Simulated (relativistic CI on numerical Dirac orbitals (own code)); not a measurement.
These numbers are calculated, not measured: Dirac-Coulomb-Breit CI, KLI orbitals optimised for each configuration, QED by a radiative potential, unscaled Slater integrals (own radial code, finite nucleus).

Configuration list (outside the closed core [Ar] 3d10): 4s²4p⁶4d¹⁰4f¹², 4s²4p⁶4d⁹4f¹³, 4s²4p⁶4d¹⁰4f¹¹5s, 4s²4p⁶4d⁸4f¹⁴, 4s²4p⁶4d¹⁰4f¹⁰5s², 4s²4p⁵4d¹⁰4f¹³, 4s²4p⁶4d¹⁰4f¹¹5p, 4s²4p⁶4d¹⁰4f¹⁰5s5p, 4s²4p⁶4d⁹4f¹²5s, 4s²4p⁶4d¹⁰4f¹¹5d, 4s²4p⁶4d⁹4f¹¹5s², 4s²4p⁴4d¹⁰4f¹⁴, 4s²4p⁶4d¹⁰4f¹⁰5s5d, 4s²4p⁶4d¹⁰4f¹⁰5p², 4s²4p⁶4d⁸4f¹³5s, 4s4p⁶4d¹⁰4f¹³, 4s²4p⁶4d¹⁰4f¹¹5f, 4s²4p⁶4d⁹4f¹²5p, 4s²4p⁵4d⁹4f¹⁴, 4s²4p⁶4d¹⁰4f¹¹6s, 4s²4p⁶4d¹⁰4f¹¹5g, 4s²4p⁶4d⁸4f¹³5d, 4s²4p⁵4d¹⁰4f¹¹5s², 4s²4p⁵4d¹⁰4f¹²5s, 4p⁶4d¹⁰4f¹⁴, 4s²4p⁶4d¹⁰4f¹¹6d, 4s4p⁶4d⁹4f¹⁴, 4s²4p⁶4d¹⁰4f¹¹7s, 4s²4p⁴4d¹⁰4f¹³5s, 4s4p⁵4d¹⁰4f¹⁴, 4s²4p⁴4d¹⁰4f¹³5p, 4p⁶4d¹⁰4f¹³5s. Levels of other configurations are missing.

At this charge energies of transitions that change n are usually good to better than 1 %, and those within a shell (Δn = 0) to a few per cent.

Outline of the computed level scheme of Ds LIII. Lowest level of each configuration: 4s²4p⁶4d¹⁰4f¹² ³H6 at 0.000 eV; 4s²4p⁶4d¹⁰4f¹¹5s ⁵I°8 at 425.115 eV.

Some strong electric-dipole decays among the lowest 45 levels: 4s²4p⁶4d¹⁰4f¹¹5s ³D°1 → 4s²4p⁶4d¹⁰4f¹² ¹D2 (8.8e+07 s⁻¹); 4s²4p⁶4d¹⁰4f¹¹5s ³D°1 → 4s²4p⁶4d¹⁰4f¹² ³P0 (5.5e+07 s⁻¹); 4s²4p⁶4d¹⁰4f¹¹5s ¹F°3 → 4s²4p⁶4d¹⁰4f¹² ¹D2 (4.6e+07 s⁻¹); 4s²4p⁶4d¹⁰4f¹¹5s ³P°2 → 4s²4p⁶4d¹⁰4f¹² ¹D2 (4.4e+07 s⁻¹); 4s²4p⁶4d¹⁰4f¹¹5s ³I°6 → 4s²4p⁶4d¹⁰4f¹² ³H5 (2.9e+07 s⁻¹); 4s²4p⁶4d¹⁰4f¹¹5s ³G°5 → 4s²4p⁶4d¹⁰4f¹² ³F4 (2.3e+07 s⁻¹); 4s²4p⁶4d¹⁰4f¹¹5s ³H°6 → 4s²4p⁶4d¹⁰4f¹² ³H6 (1.9e+07 s⁻¹); 4s²4p⁶4d¹⁰4f¹¹5s ³F°4 → 4s²4p⁶4d¹⁰4f¹² ¹G4 (1.4e+07 s⁻¹).

LS names give the leading component of a level, which can be under half, so a name can repeat, a term be missing and a line seem to break the LS rules.

The calculation behind this took 9.2 s of wall time on one thread (processor not recorded).
